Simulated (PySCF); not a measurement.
Isomers of C6H11OPS, mass 162.027 u with the commonest isotopes. Computed with PBE0/pcSseg-1 in PySCF (dipole) on a GFN2-xTB geometry, gas phase. One conformer each, none proved a minimum here; rigid rotors.

Task: Order these by rotational constant C, smallest first.
A. `[CH2:1]=[CH:2][C@@H:3]1[C@H:4]([O:5][CH3:6])[CH2:7][P@H:8]1=[S:9]` with C1–C2–C3–C4 -130°, C3–C4–O5–C6 91°, C2–C3–C4–O5 -30°, C3–C4–C7–P8 22°, C4–C7–P8–S9 -143°, C2–C3–P8–C7 141°
B. `[CH3:1][O:2][C:3]1=[CH:4][CH2:5][P@@:6]([CH3:7])(=[S:8])[CH2:9]1` with C1–O2–C3–C4 -2°, C3–C4–C5–P6 18°, C4–C5–P6–C7 82°, C5–P6–C9–C3 22°, O2–C3–C9–P6 163°
C. `[CH2:1]=[CH:2][P:3]1(=[O:4])[CH2:5][CH2:6][S:7][CH2:8][CH2:9]1` with C1–C2–P3–O4 0°, C2–P3–C5–C6 172°, P3–C5–C6–S7 -70°, C5–C6–S7–C8 67°, C6–S7–C8–C9 -67°

Result: A (603.5 MHz), B (624.5 MHz), C (738.6 MHz).

Task: Order these by radius of gyration √(Σ m r²/M), largest first.
A. `[CH2:1]=[CH:2][C@@H:3]1[C@H:4]([O:5][CH3:6])[CH2:7][P@H:8]1=[S:9]` with C1–C2–C3–C4 -130°, C3–C4–O5–C6 91°, C2–C3–C4–O5 -30°, C3–C4–C7–P8 22°, C4–C7–P8–S9 -143°, C2–C3–P8–C7 141°
B. `[CH2:1]=[CH:2][P:3]1(=[O:4])[CH2:5][CH2:6][S:7][CH2:8][CH2:9]1` with C1–C2–P3–O4 0°, C2–P3–C5–C6 172°, P3–C5–C6–S7 -70°, C5–C6–S7–C8 67°, C6–S7–C8–C9 -67°
C. `[CH3:1][O:2][C:3]1=[CH:4][CH2:5][P@@:6]([CH3:7])(=[S:8])[CH2:9]1` with C1–O2–C3–C4 -2°, C3–C4–C5–P6 18°, C4–C5–P6–C7 82°, C5–P6–C9–C3 22°, O2–C3–C9–P6 163°

Result: C (2.351 Å), A (2.321 Å), B (2.165 Å).

Task: Order these by dipole moment, largest first.
A. `[CH2:1]=[CH:2][C@@H:3]1[C@H:4]([O:5][CH3:6])[CH2:7][P@H:8]1=[S:9]` with C1–C2–C3–C4 -130°, C3–C4–O5–C6 91°, C2–C3–C4–O5 -30°, C3–C4–C7–P8 22°, C4–C7–P8–S9 -143°, C2–C3–P8–C7 141°
B. `[CH3:1][O:2][C:3]1=[CH:4][CH2:5][P@@:6]([CH3:7])(=[S:8])[CH2:9]1` with C1–O2–C3–C4 -2°, C3–C4–C5–P6 18°, C4–C5–P6–C7 82°, C5–P6–C9–C3 22°, O2–C3–C9–P6 163°
C. `[CH2:1]=[CH:2][P:3]1(=[O:4])[CH2:5][CH2:6][S:7][CH2:8][CH2:9]1` with C1–C2–P3–O4 0°, C2–P3–C5–C6 172°, P3–C5–C6–S7 -70°, C5–C6–S7–C8 67°, C6–S7–C8–C9 -67°

Result: B (5.71 D), A (5.13 D), C (2.96 D).

```tsv
SMILES	point group	Ia (u·Å²)	Ib (u·Å²)	Ic (u·Å²)	κ	μa (D)	μb (D)	μc (D)
C=C[C@@H]1[C@H](OC)C[P@H]1=S	C1	284.39	623.17	837.44	-0.65	5.04	0.35	0.90
C=CP1(=O)CCSCC1	Cs	200.48	633.69	684.23	-0.93	1.07	0.00	2.76
COC1=CC[P@@](C)(=S)C1	C1	182.82	798.93	809.23	-0.99	5.12	2.27	1.11
```

Run times: 3 timed runs behind this (PBE0/pcSseg-1 NMR shielding; inputs of 20 atoms) took 54 s to 2.4 min of wall time each, on one thread (processor not recorded).
